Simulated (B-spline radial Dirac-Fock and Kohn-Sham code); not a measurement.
# Np: scattering cross sections and density moments

System: neutral neptunium, 1s2 2s2 2p6 3s2 3p6 3d10 4s2 4p6 4d10 4f14 5s2 5p6 5d10 5f5 6s2 6p6 7s2 (an excited configuration).

The computed values come from a radial finite-basis atomic code: Dirac-Fock densities.

```
Sum of ⟨r⟩                          : 58.60 bohr
Sum of ⟨r²⟩                         : 105.4 bohr²
Sum of ⟨1/r⟩                        : 802.20 per bohr
Langevin diamagnetic susceptibility : -83.4 × 10⁻⁶ cm³/mol
Lamb shielding (α²/3)Σ⟨1/r⟩         : 14240 ppm
```

Coherent scattering is the Thomson cross section weighted by f₀², without anomalous dispersion; incoherent scattering is Klein-Nishina weighted by S. The Lamb formula is the non-relativistic shielding expression. Electron correlation is left out.

```tsv
hν (keV)	coherent (b)	incoherent (b)	incoherent per electron (b)
8.0478	2647	14.94	0.161
10	2226	17.46	0.188
17.4793	1280	24.67	0.265
30	643.6	31.20	0.335
50	312.2	36.08	0.388
100	102.5	38.01	0.409
200	30.74	34.64	0.373
500	5.721	26.11	0.281
```

Incoherent scattering overtakes coherent scattering between 100 and 200 keV.
